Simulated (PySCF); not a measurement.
**Substituent effects on chemical shifts**

Parent skeleton `[BH:1]1[O:2][CH2:3][CH2:4][CH2:5][O:6]1`; one hydrogen on atom 3 is replaced by X. Hydrogens on one atom are averaged.

PySCF calculation with NMR shieldings at PBE0/pcSseg-1/GIAO and geometry: PBE0-D3(BJ)/def2-SVP; in vacuum, one averaged value for each set of equivalent atoms, one conformer, non-relativistic.

Referencing at the same level of theory: BF3·OEt2 for 11B; 17O against H2O; 13C and 1H vs TMS.

Parent (X = H): B1 23.8, O2 130.3, C3 62.4, C4 29.8, C5 62.4, O6 130.3, H(B1) 4.08, H(C3) 3.93, H(C4) 1.68 ppm. Effects are Δδ = δ(X) − δ(H), positive for deshielding.

Q: Order these by the shift of H(C3), most shielded first.
A. X = cBu
B. X = CONH2
C. X = OSiH3
D. X = CHF2
E. X = SCH3
F. X = CH2CF3

A: A (-0.30 ppm), D (-0.12 ppm), B (+0.10 ppm), F (+0.23 ppm), E (+0.95 ppm), C (+1.48 ppm).

Q: Order these by the shift of H(C4), most shielded first.
A. X = cBu
B. X = OSiH3
C. X = CH2CF3
D. X = SCH3

A: A (-0.35 ppm), C (-0.21 ppm), B (+0.06 ppm), D (+0.24 ppm).

Q: Order these by the shift of C4, most shielded first.
A. X = CHF2
B. X = OSiH3
C. X = BCl2
D. X = cBu
E. X = CH2CF3

A: A (-0.8 ppm), C (+0.8 ppm), D (+2.4 ppm), E (+5.3 ppm), B (+8.1 ppm).

Experimental scales use liquid or dissolved standards, which lie at an offset from isolated H2O (liquid H2O: subtract about 36 ppm).

Time and hardware: 10 timed runs behind this (PBE0/pcSseg-1 NMR shielding; inputs of 13 to 23 atoms) took 8.9 to 90 s of wall time each (median 37 s), on one thread of various Arm Neoverse processors (where recorded). Some hosts were shared with other jobs.
